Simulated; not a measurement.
Reactions of `[BH2][Zn][OH]`.

Program: an electronic-structure code. Geometries: PBE0-D4/def2-TZVP. ΔE: electronic, gas phase. CCSD(T)/CBS is the MP2 limit (def2-TZVPP, def2-QZVPP) plus CCSD(T) − MP2 in def2-TZVPP, frozen cores. This one scheme is used for every species. Functionals use def2-TZVPP. Scalar relativity is left out up to krypton. One conformer a species, not always the lowest. Close contacts that the SMILES don't draw, and that count in the energies: O···B 1.68 Å in `BCO`.

```csv
reaction,ωB97X-V (kcal/mol),MP2/CBS(def2) (kcal/mol),CCSD(T)/CBS(def2) (kcal/mol)
`[BH2][Zn][OH]` + `COCO` → `C[O][Zn][OH]` + `BCO`,-14.1,-18.6,-16.1
`[BH2][Zn][OH]` + H–F → `[BH2][Zn][F]` + H₂O,-10.9,-8.9,-9.9
`[BH2][Zn][OH]` + CH₃OH → `C[O][Zn][OH]` + BH₃,-6.7,-8.5,-7.3
`[BH2][Zn][OH]` + NH₃ → `[NH2][Zn][OH]` + BH₃,-3.6,-6.0,-4.3
`[BH2][Zn][OH]` + `OC(F)S[SiH3]` → `[BH2][Zn][S][SiH3]` + `OC(O)F`,-18.7,-17.1,-18.2
`[BH2][Zn][OH]` + `CCCC(C)CC` → `[BH2][Zn][CH2]C` + `CCCC(C)O`,29.1,32.8,30.7
`[BH2][Zn][OH]` + `C[B-]1(F)OC(C(F)(F)F)=CC(C(F)(F)F)=[O+]1` → `[OH][Zn-]1[O]C(C(F)(F)F)=CC(C(F)(F)F)=[O+]1` + `BB(C)F`,9.1,9.6,7.5
`[BH2][Zn][OH]` + `F[Si]([SiH3])(Cl)Cl` → `[BH2][Zn][SiH3]` + `O[Si](F)(Cl)Cl`,-17.3,-16.2,-17.3
`[BH2][Zn][OH]` + `C[SiH](C)O[SiH3]` → `[OH][Zn][O][SiH3]` + `B[SiH](C)C`,19.6,19.7,19.0
```

Largest T1 diagnostic: 0.017, for `C[O][Zn][OH]`.

Wall times of runs on species here (2 to 23 atoms): PBE0-D4/def2-TZVPP single point (26 runs), 0.15 to 7 s each on 2 to 11 threads, plus one NVIDIA H100 GPU for 5 of the runs; PBE0-D4/def2-TZVP vibrational analysis (18 runs), 0.8 s to 2.7 min each on 2 to 4 threads. They ran on various AMD EPYC, Arm Neoverse and Intel Xeon processors (where recorded). Some hosts and some GPUs were shared, and the program was a development build.
